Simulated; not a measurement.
`Fc1ccsc1` + HBr → `Brc1ccsc1` + H–F at 700 K and 1 bar (substitution at a C–F bond).

Isolated molecules relaxed with PBE0-D4/def2-TZVP; ΔE leaves out vibrations. CCSD(T)/CBS adds triple-zeta CCSD(T) − MP2 to the extrapolated MP2 energy (def2 sets, frozen cores). This one scheme is used for every species. For Br outer-core shells are correlated without core-valence functions, which leaves a few kJ/mol of doubt a bond. Scalar relativity is left out up to krypton.

| species | CCSD(T)/CBS energy (Eh) | H − E (kJ/mol) | S (J/(mol·K)) |
| --- | --- | --- | --- |
| `Fc1ccsc1` | -651.55593 | 218.6 | 400.7 |
| HBr | -2573.91920 | 36.5 | 223.7 |
| `Brc1ccsc1` | -3125.09364 | 216.5 | 427.3 |
| H–F | -100.39570 | 45.2 | 198.5 |

H − E and S are ideal-gas, rigid-rotor, harmonic terms from PBE0-D4/def2-TZVP. 1 Eh = 2625.50 kJ/mol, R = 8.31446 J/(mol·K).

Question: By hand: ΔE, ΔH, ΔS and ΔG.

Answer: ΔE = (-3125.09364) + (-100.39570) − (-651.55593) − (-2573.91920) = -0.01421 Eh = -37.3 kJ/mol. Δ(H − E) = 216.5 + 45.2 − 218.6 − 36.5 = 6.6, so ΔH = -30.7 kJ/mol. ΔS = 427.3 + 198.5 − 400.7 − 223.7 = 1.4 J/(mol·K). ΔG = -30.7 − 700 × (1.4)/1000 = -31.7 kJ/mol.

Question: By hand: the equilibrium constant, and the temperature at which ΔG would vanish if ΔH and ΔS stayed fixed.

Answer: log₁₀ K = −ΔG/(RT ln 10) = 2.4. ΔH and −TΔS have one sign here, so there is no such temperature. One of them is within its doubt of zero, so this could turn.

The number of gas molecules stays the same, so ΔS is small and ΔH decides. A doubt of 5 kJ/mol in ΔE shifts log₁₀ K by 0.4 here. These are equilibria of isolated gas molecules and say nothing of rates. Largest T1 diagnostic: 0.013 (customary marks: 0.02 for closed shells, 0.045 for open ones).

Wall-clock times of runs on species here (2 to 9 atoms): PBE0-D4/def2-TZVP relaxation (4 runs), 0.76 to 46 s each on 2 to 4 threads, plus one NVIDIA H100 GPU for one of the runs; PBE0-D4/def2-TZVP vibrational analysis (4 runs), 1.2 s to 3.9 min each on 2 to 4 threads, plus one NVIDIA H100 GPU for one of the runs. They ran on AMD EPYC 7R13 or Arm Neoverse V1 (where recorded). Some hosts and some GPUs were shared, so the times are rough. The program was a development build.
